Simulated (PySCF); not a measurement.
Compound: C4H3FSSi.
SMILES with atom numbers: `[CH:1]#[C:2][Si@H:3]([F:4])[CH:5]=[C:6]=[S:7]` (hydrogens: H8 on C1; H9 on Si3; H10 on C5)

Method: PBE0-D3(BJ)/def2-SVP geometry optimisation, gas phase in PySCF; density fitting, grid level 1; the optimiser is geomeTRIC in internal coordinates, started from a GFN2-xTB structure with every atom displaced at random (about 0.01 Å).

Step 3: E = -25599.8021 eV
```
atom  x, y, z in Å  |  force x, y, z in eV/Å
C1      1.6302    1.7913    0.7494   -0.098   0.005   0.082
C2      1.1766    0.7293    0.3657    0.104   0.011  -0.052
Si3     0.5927   -0.8721   -0.2856    0.000  -0.006  -0.044
F4      1.5518   -1.3325   -1.5128    0.007   0.005  -0.011
C5     -1.1042   -0.7070   -1.0112    0.007   0.058   0.109
C6     -2.0605   -0.0358   -0.4152    0.006   0.012  -0.001
S7     -3.1527    0.7749    0.3406    0.009   0.002  -0.007
H8      2.0107    2.7329    1.1073    0.009  -0.017  -0.025
H9      0.7053   -1.9191    0.7604   -0.022   0.003   0.005
H10    -1.3052   -1.1891   -1.9739   -0.024  -0.071  -0.057
```

Step 4: E = -25599.8106 eV
```
atom  x, y, z in Å  |  force x, y, z in eV/Å
C1      1.5756    1.7896    0.7665   -0.008   0.021   0.012
C2      1.1835    0.7191    0.3418    0.012  -0.013   0.058
Si3     0.6057   -0.8873   -0.3004    0.109  -0.016  -0.192
F4      1.5595   -1.3402   -1.5380   -0.048   0.019   0.041
C5     -1.0988   -0.7184   -1.0044   -0.035   0.060   0.145
C6     -2.0255   -0.0001   -0.4152    0.028   0.000  -0.003
S7     -3.0779    0.8666    0.3346    0.007   0.010  -0.013
H8      1.9248    2.7374    1.1392   -0.014  -0.015  -0.003
H9      0.7381   -1.9452    0.7315   -0.031   0.018   0.033
H10    -1.3405   -1.2487   -1.9309   -0.019  -0.084  -0.077
```

Q: Estimate the geometry and energy of step 5. (The exact step hangs on the optimiser's Hessian estimate; all steps are aligned on step 4, rigid shifts and turns removed.)

A: E = -25599.8206 eV, largest force 0.280 eV/Å
```
atom  x, y, z in Å  |  force x, y, z in eV/Å
C1      1.4874    1.7791    0.7956    0.095   0.049  -0.060
C2      1.1920    0.7041    0.3092   -0.093  -0.048   0.132
Si3     0.6324   -0.9074   -0.3348    0.146  -0.015  -0.239
F4      1.5664   -1.3447   -1.5943   -0.074   0.028   0.072
C5     -1.0944   -0.7459   -0.9824   -0.048   0.032   0.105
C6     -1.9663    0.0557   -0.4168    0.044   0.012  -0.004
S7     -2.9460    1.0263    0.3030    0.000   0.009  -0.019
H8      1.7781    2.7334    1.2003   -0.035  -0.008   0.023
H9      0.7996   -1.9734    0.6836   -0.022   0.015   0.032
H10    -1.4047   -1.3545   -1.8387   -0.013  -0.073  -0.042
```

The energy changes by -0.0100 eV. The first-order estimate −F·Δx gives -0.0132 eV and the mean of the old and new forces, exact on a quadratic surface, -0.0101 eV. The step makes an angle of 83° with the force vector and moves no atom by more than 0.210 Å.

The cost below is that of the whole optimisation. The run took 89 s wall on one thread, Arm Neoverse V1 (aarch64), on a shared host, and the process peaked at 0.51 GiB of memory.
